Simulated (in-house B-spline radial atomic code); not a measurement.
Configurations of Rn VIII (Rn7+), with energies counted from [Xe] 4f14 5d10 6s1. All numbers are computed (Dirac-Hartree-Fock, average of configuration; Fermi nucleus of rms radius 5.6915 fm) with a B-spline radial code for spherical atoms, not measured. Energies include first-order Breit, QED and recoil terms.

Occupations are held fixed; configurations that lie above the ionisation limit could autoionise.

```
                           configuration  E - E(ref) (eV)  highest orbital  its <r> (bohr)
                 [Xe] 4f14 5d10 (8p1/2)1           70.513            8p1/2           5.087
                 [Xe] 4f14 5d10 (7f5/2)1            75.43            7f5/2           5.372
                     [Xe] 4f14 5d10 10s1           84.531           10s1/2           9.265
                [Xe] 4f14 5d10 (10d5/2)1           88.217           10d5/2           11.35
[Xe] (4f5/2)6 (4f7/2)7 5d10 6s1 (6g9/2)1           295.35            6g9/2            5.24
[Xe] (4f5/2)5 (4f7/2)8 5d10 6s1 (9d5/2)1           308.38            9d5/2           8.478
[Xe] (4f5/2)5 (4f7/2)8 5d10 6s1 (8g9/2)1              313            8g9/2           10.36
```

Question: Order these further configurations by energy, lowest first.
A. [Kr] 4d10 4f14 5s2 (5p1/2)1 (5p3/2)4 5d10 6s1 (10g9/2)1
B. [Kr] (4d3/2)3 (4d5/2)6 4f14 5s2 5p6 5d10 6s1 (10g7/2)1
C. [Xe] 4f14 5d10 (10g9/2)1
D. [Kr] (4d3/2)3 (4d5/2)6 4f14 5s2 5p6 5d10 (5f5/2)1 6s1
E. [Kr] 4d10 4f14 5s2 (5p1/2)1 (5p3/2)4 5d10 6s1 (8g9/2)1

Answer: C (93.347 eV), E (242.89 eV), A (247.95 eV), D (593.52 eV), B (653.16 eV).

Question: How far above the reference does [Kr] 4d10 4f14 5s2 (5p1/2)2 (5p3/2)3 5d10 6s1 (8d3/2)1 lie?

Answer: 198.21 eV; its least bound orbital is 8d3/2 with <r> = 6.046 bohr.

Question: How far above the reference does [Xe] 4f14 5d10 (6f5/2)1 lie?

Answer: 62.617 eV; its least bound orbital is 6f5/2 with <r> = 3.389 bohr.

Question: How far above the reference does [Xe] 4f14 (5d3/2)3 (5d5/2)6 6s1 (8f7/2)1 lie?

Answer: 123.14 eV; its least bound orbital is 8f7/2 with <r> = 7.67 bohr.

Run times: 16 timed runs behind this took 1.4 to 1.9 s of wall time each (median 1.6 s), on one thread (processor not recorded).
